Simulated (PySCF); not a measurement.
**Ionising AlAt**

RHF-CCSD(T); basis Al def2-SVPD, At def2-SVPD with ECP60; scalar-relativistic core potentials; PySCF 2.14. Neutral (RHF): singlet (closed shell), Re = 2.663 Å, ωe = 285 cm⁻¹, De = 3.42 eV.

AlAt⁺ (UHF): doublet (σ ↑), Re = 2.521 Å, ωe = 325 cm⁻¹. The energies at the minima are -503.41921 hartree for AlAt and -503.10768 for AlAt⁺.

Task: Work out the adiabatic ionisation energy, without and with harmonic zero-point energies (1 hartree = 27.2114 eV, 1 eV = 8065.5 cm⁻¹), and the change of the bond length.

Result: At CCSD(T): 0.31153 hartree = 8.477 eV between the minima; the zero-point term (325.0 − 285.0)/2 cm⁻¹ = +0.002 eV makes it 8.480 eV. Re changes by -14.2 pm against the neutral. The electron leaves a σ orbital, and the shorter bond of the ion fits an antibonding orbital, or a change in how ionic the bond is.

AlAt⁻ (UHF): doublet (π ↑), Re = 2.969 Å, ωe = 161 cm⁻¹. The energies at the minima are -503.41921 hartree for AlAt and -503.43173 for AlAt⁻.

Task: Work out the adiabatic electron affinity, without and with harmonic zero-point energies (1 hartree = 27.2114 eV, 1 eV = 8065.5 cm⁻¹), and the change of the bond length.

Result: At CCSD(T): 0.01252 hartree = 0.341 eV between the minima; the zero-point term (285.0 − 161.0)/2 cm⁻¹ = +0.008 eV makes it 0.348 eV. Re changes by +30.6 pm against the neutral. The electron enters a π orbital, and the ion is left as a loose complex of an ion and an atom.

Correlated steps freeze 9 core orbitals. Correlated levels converge slowly with the basis: in double zeta they bind strong bonds too weakly, by up to about 1 eV, and carry superposition errors of some tenths. These are scalar-relativistic numbers at best; spin–orbit coupling would shift them, the dissociation energy most. Where the molecule has an RHF reference, its open-shell atoms are computed with UHF. States were picked by a PBE0 search and need not be the measured ground states.

Neutral and ion stand on different kinds of reference determinant, which adds to the error of the difference.
